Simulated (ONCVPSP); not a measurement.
# PBE ONCV dataset for Po, scalar-relativistic all-electron reference.

The input file (ONCVPSP 4.0.1):

```
# ATOM AND REFERENCE CONFIGURATION
# atsym  z   nc   nv     iexc    psfile
  Po 84.00   13    2        4      upf
#
#   n    l    f
    1    0    2.00
    2    0    2.00
    2    1    6.00
    3    0    2.00
    3    1    6.00
    3    2   10.00
    4    0    2.00
    4    1    6.00
    4    2   10.00
    4    3   14.00
    5    0    2.00
    5    1    6.00
    5    2   10.00
    6    0    2.00
    6    1    2.00
#
# PSEUDOPOTENTIAL AND OPTIMIZATION
# lmax
    1
#
#   l,   rc,      ep,       ncon, nbas, qcut
    0    1.60    0.00    4    8    3.40
    1    1.90    0.00    3    7    4.10
#
# LOCAL POTENTIAL
# lloc, lpopt,  rc(5),   dvloc0
    4    5    1.45    1.00
#
# VANDERBILT-KLEINMAN-BYLANDER PROJECTORs
# l, nproj, debl
    0    2    0.70
    1    2    2.20
#
# MODEL CORE CHARGE
# icmod, fcfact, rcfact
    3    2.00    1.75
#
# LOG DERIVATIVE ANALYSIS
# epsh1, epsh2, depsh
   -3.00    5.00    0.02
#
# OUTPUT GRID
# rlmax, drl
    6.00    0.01
#
# TEST CONFIGURATIONS
# ncnf
    4
# nvcnf
#   n    l    f
    2
    6    0    2.00
    6    1    4.00
#
    2
    6    0    2.00
    6    1    3.00
#
    2
    6    0    2.00
    6    1    1.00
#
    2
    6    0    0.00
    6    1    6.00
#
```

Command:

```bash
oncvpsp.x < Po.dat > Po.out
```

Resulting log (shortened: citation, most of the input echo, consistency checks and plot data are left out):

```
ONCVPSP  (Optimized Norm-Conservinng Vanderbilt PSeudopotential)
scalar-relativistic version 4.0.1

#   n    l    f        energy (Ha)
    1    0    2.00    -3.4290476E+03
    2    0    2.00    -6.1942687E+02
    2    1    6.00    -5.2829633E+02
    3    0    2.00    -1.5084893E+02
    3    1    6.00    -1.2491430E+02
    3    2   10.00    -9.9318637E+01
    4    0    2.00    -3.5603890E+01
    4    1    6.00    -2.7111221E+01
    4    2   10.00    -1.7542881E+01
    4    3   14.00    -7.0397964E+00
    5    0    2.00    -6.9925627E+00
    5    1    6.00    -4.5768101E+00
    5    2   10.00    -1.8915931E+00
    6    0    2.00    -1.2483108E+00
    6    1    2.00    -7.7750585E-01

Reference configufation results
  iterations    26
  all-electron total energy (Ha)   -2.21917517D+04

Begin loop to  construct optimized pseudo wave functions
and semi-local pseudopoentials for all angular momenta

WARNING wellstate: negative energy specified for n= 7 l=  0
WARNING scattering state with energy  0.25000000
WARNING will be used for the first projector

   Wellstate for l =  0  n =  8
     eigenvalue =   0.2500
     asymptotic potential =   0.7500
     half-point radius =  5.8757

Calculating optimized projector #   1

 for l=   0

    Fraction of norm inside rc  0.277113
    Optimizing pswf for qcut=   3.40 a_B^-1,  ecut=   5.78 Ha
    Residual kinetic energy error=  7.93D-03 Ha

    Energy error per electron        Cutoff
         Ha          eV             Ha
         0.01000     0.27211        5.55
         0.00100     0.02721       23.31
         0.00010     0.00272       66.37
         0.00001     0.00027       93.17

Calculating optimized projector #   2

 for l=   0

    Fraction of norm inside rc  0.050816
    Optimizing pswf for qcut=   3.40 a_B^-1,  ecut=   5.78 Ha
    Residual kinetic energy error=  9.89D-03 Ha

    Energy error per electron        Cutoff
         Ha          eV             Ha
         0.01000     0.27211        5.87
         0.00100     0.02721       44.55
         0.00010     0.00272       86.75
         0.00001     0.00027       98.67

   Wellstate for l =  1  n =  8
     eigenvalue =   1.4225
     asymptotic potential =   1.9225
     half-point radius =  3.9398

Calculating optimized projector #   1

 for l=   1

    Fraction of norm inside rc  0.239137
    Optimizing pswf for qcut=   4.09 a_B^-1,  ecut=   8.37 Ha
    Residual kinetic energy error=  1.88D-04 Ha

    Energy error per electron        Cutoff
         Ha          eV             Ha
         0.01000     0.27211        4.63
         0.00100     0.02721        6.93
         0.00010     0.00272       10.22
         0.00001     0.00027       47.30

Calculating optimized projector #   2

 for l=   1

    Fraction of norm inside rc  0.086824
    Optimizing pswf for qcut=   4.09 a_B^-1,  ecut=   8.37 Ha
    Residual kinetic energy error=  3.96D-03 Ha

    Energy error per electron        Cutoff
         Ha          eV             Ha
         0.01000     0.27211        6.70
         0.00100     0.02721       46.22
         0.00010     0.00272       79.21

Construct Vanderbilt / Kleinmman-Bylander projectors

B matrix Hermiticity error, ll=   0
   1   2   -1.0623E-04

  Orthonormal projector coefficients  2.2340E+01  3.7120E+00

B matrix Hermiticity error, ll=   1
   1   2   -1.5122E-04

  Orthonormal projector coefficients  7.5837E+00  1.5501E+00

Model core correction analysis
  based on d2Exc/dn_idn_j

d2excae - all-electron derivatives

   -2.625764D-02   -2.305004D-02
   -2.304894D-02   -2.813598D-02

d2excps - pseudofunction derivatives with no core correction

   -4.463309D-02   -3.137372D-02
   -3.137575D-02   -3.301330D-02

rms 2nd derivative error    1.118106E-02

rmatch, rhocmatch    1.8485    0.7113

Teter function model core charge with specified parameters

d2excps - pseudofunction derivatives with core correction

   -2.889177D-02   -2.135681D-02
   -2.135681D-02   -2.308137D-02

rms 2nd derivative error    3.091037E-03

Pseudoatom total energy   -7.106393

Diagnostic tests using Vanderbilt-Kleinman-Bylander pseudopotentials
  1 or more projectors used as specified by nproj input data

   l    rcore       rmatch      e in        delta e   norm test  slope test

   0   1.6012916   1.6499103  -1.2483108   0.0000022   1.0002598   1.0002006
   0   1.6012916   1.6499103   0.2500000   0.0000204   1.0002409   1.0002409

   1   1.9046355   1.9624643  -0.7775059  -0.0000354   0.9999564   1.0003218
   1   1.9046355   1.9624643   1.4224941   0.0004934   1.0016999   1.0016999

 Testing for bound ghosts
   n   l    E NL Schr. Eq   E Basis Diag.   E Cutoff

       0                       -1.450083    101.34  WARNING - GHOST(-)
   1   0       -1.248309       -1.245202    101.34

   2   1       -0.777541       -0.773175     60.62

 Testing for highly-localized positive-energy ghosts
       l    <radius>/rc     E Basis Diag.   E Cutoff

       1        0.338822        1.492800     60.62  WARNING - GHOST(+)

Test configuration 0

   n   l     f        eae           eps        diff
   1   0  2.0000-3429.04764892
   2   0  2.0000 -619.42686590
   2   1  6.0000 -528.29633280
   3   0  2.0000 -150.84893176
   3   1  6.0000 -124.91429706
   3   2 10.0000  -99.31863676
   4   0  2.0000  -35.60388971
   4   1  6.0000  -27.11122131
   4   2 10.0000  -17.54288140
   4   3 14.0000   -7.03979636
   5   0  2.0000   -6.99256266
   5   1  6.0000   -4.57681010
   5   2 10.0000   -1.89159309
   6   0  2.0000   -1.24831076   -1.24830858    2.17D-06
   6   1  2.0000   -0.77750585   -0.77754126   -3.54D-05

    Total energies and differences
      AE_ref= -2.21917517D+04  AE_tst= -2.21917517D+04  dif=  0.00D+00
      PS_ref= -7.10639332D+00  PS_tst= -7.10639332D+00  dif= -2.66D-15
      PSP excitation error=  2.66D-15

Test configuration 1

psatom: WARNING lschvkbb convergence error n,l,iter=   1   0   6
ea(ii),et,emin,emax -1.217013E+00 -1.338715E+00 -1.338715E+00 -1.338715E+00
run_config: WARNING for fully non-local PS atom, stg. 1
 WARNING no output for configuration 2

Test configuration 2

psatom: WARNING lschvkbb convergence error n,l,iter=   1   0  19
ea(ii),et,emin,emax -1.143329E+00 -1.257662E+00 -1.257662E+00 -1.257662E+00
run_config: WARNING for fully non-local PS atom, stg. 1
 WARNING no output for configuration 3

Test configuration 3

   n   l     f        eae           eps        diff
   1   0  2.0000-3429.45095351
   2   0  2.0000 -619.82732026
   2   1  6.0000 -528.69699945
   3   0  2.0000 -151.24826226
   3   1  6.0000 -125.31364100
   3   2 10.0000  -99.71793826
   4   0  2.0000  -36.00237930
   4   1  6.0000  -27.50960077
   4   2 10.0000  -17.94110685
   4   3 14.0000   -7.43784136
   5   0  2.0000   -7.38798546
   5   1  6.0000   -4.97144342
   5   2 10.0000   -2.28184135
   6   0  2.0000   -1.60358417   -1.61145993   -7.88D-03
   6   1  1.0000   -1.10179127   -1.10994805   -8.16D-03

    Total energies and differences
      AE_ref= -2.21917517D+04  AE_tst= -2.21908143D+04  dif=  9.37D-01
      PS_ref= -7.10639332D+00  PS_tst= -6.16459228D+00  dif=  9.42D-01
      PSP excitation error= -4.37D-03

Test configuration 4

psatom: WARNING lschvkbb convergence error n,l,iter=   1   0  11
ea(ii),et,emin,emax -1.161028E+00 -1.277131E+00 -1.277131E+00 -1.277131E+00
run_config: WARNING for fully non-local PS atom, stg. 1
 WARNING no output for configuration 5
```

Note: ghosts flagged at negative energy: s at -39.5 eV; GHOST(+) flagged for p at 40.6 eV. A true bound ghost makes a file unfit for plane-wave use.

The run took about 3.9 s on one core of a shared server CPU.
